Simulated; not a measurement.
The gradient vanishes at this geometry of TeF2 (point group D∞h).

```xyz
3

Te     0.0000     0.0000     0.0000
F      0.0000     0.0000     2.0057
F      0.0000     0.0000    -2.0057
```
Charge 0, spin multiplicity 1.

### Question
Is this stationary point a minimum or a saddle point for PBE-D3(BJ)/def2-TZVP with def2 ECPs, restricted? Give the evidence from the Hessian.

### Answer
First-order saddle, 193i cm⁻¹. Vibrational wavenumbers (cm⁻¹): 193i, 203, 505, 511. The first two are the bends, which would be degenerate for a cylindrically symmetric electronic state. Their splitting shows that the restricted closed-shell solution breaks that symmetry at the linear geometry, and the count of one imaginary mode belongs to that solution. The lowest imaginary mode moves mainly F2, F3. Stepping along it and relaxing lowers the energy by 35.1 kcal/mol: the bonds are kept, in a shape that is bent, 96° (that point against this one: F–Te 1.92 against 2.01 Å; sorted bond angles differing by up to 84°), and the point group is then C2v (minimum). The finite-difference Hessian keeps the D3 coordination weights fixed.
